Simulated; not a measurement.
Reactions of CH7FGeOSi, SMILES `CO[SiH](F)[GeH3]`.

Computed with an electronic-structure code on PBE0-D4/def2-TZVP structures; ΔE is electronic, products minus reactants. CCSD(T)/CBS is the MP2 limit (def2-TZVPP, def2-QZVPP) plus CCSD(T) − MP2 in def2-TZVPP, frozen cores. This one scheme is used for every species, atoms too. For atomizations the MP2-based limit and the directly extrapolated one differ by several kJ/mol either way, and by 10 to 25 for some Ge, Se and Sn compounds, so smaller differences from it don't rank the levels. DFT in def2-TZVPP. Open shells (•) are unrestricted, without spin–orbit coupling. Spin–orbit coupling would lower the free atoms: a little for C, F, O, Si; clearly for Ge. For Ge outer-core shells are correlated without core-valence functions, so the limit isn't a true one: a few kJ/mol of doubt a bond, and 10 to 20 or more in all where bonds break to atoms. Scalar relativity is left out up to krypton. One conformer a species, not always the lowest.

```tsv
reaction	CCSD(T)/CBS(def2) (eV)
`CO[SiH](F)[GeH3]` + `O[SiH3]` → `CO[SiH](F)O[SiH3]` + GeH₄	?
`CO[SiH](F)[GeH3]` + H₂ → `CO[SiH2][GeH3]` + H–F	?
`CO[SiH](F)[GeH3]` + `N=C=O` → `CO[SiH](F)N=C=O` + GeH₄	-1.10
`CO[SiH](F)[GeH3]` + H₂O → `CO[SiH](O)F` + GeH₄	-1.16
`CO[SiH](F)[GeH3]` + CH₄ → `CO[SiH](C)[GeH3]` + H–F	1.52
`CO[SiH](F)[GeH3]` + H₂ → `CO[SiH2]F` + GeH₄	-0.13
`CO[SiH](F)[GeH3]` + `C=C` → `C=C[SiH](F)[GeH3]` + CH₃OH	?
`CO[SiH](F)[GeH3]` + `C=CCN` → `C=CC[NH][GeH3]` + `CO[SiH2]F`	0.00
`CO[SiH](F)[GeH3]` → C• + F• + Ge• + 7 H• + O• + Si•	43.19
`CO[SiH](F)[GeH3]` + HCl → `F[SiH](Cl)[GeH3]` + CH₃OH	0.08
```

(1) Fill in the missing values. (An estimate is asked.)

Largest T1 diagnostic: 0.018, for `N=C=O`.

Results:

(1) Computed: `CO[SiH](F)[GeH3]` + `O[SiH3]` → `CO[SiH](F)O[SiH3]` + GeH₄: -1.40 eV; `CO[SiH](F)[GeH3]` + H₂ → `CO[SiH2][GeH3]` + H–F: +1.35 eV; `CO[SiH](F)[GeH3]` + `C=C` → `C=C[SiH](F)[GeH3]` + CH₃OH: +1.08 eV.

Wall-clock times of runs on species here (2 to 15 atoms): PBE0-D4/def2-TZVPP single point (21 runs), 0.05 to 27 s each on 2 to 8 threads, plus one NVIDIA H100 GPU for 3 of the runs; PBE0-D4/def2-TZVP vibrational analysis (20 runs), 0.15 s to 4.9 min each on 2 to 8 threads, plus one NVIDIA H100 GPU for 2 of the runs. They ran on various AMD EPYC, Arm Neoverse and Intel Xeon processors (where recorded). Some hosts and some GPUs were shared with other jobs. The program was a development build.
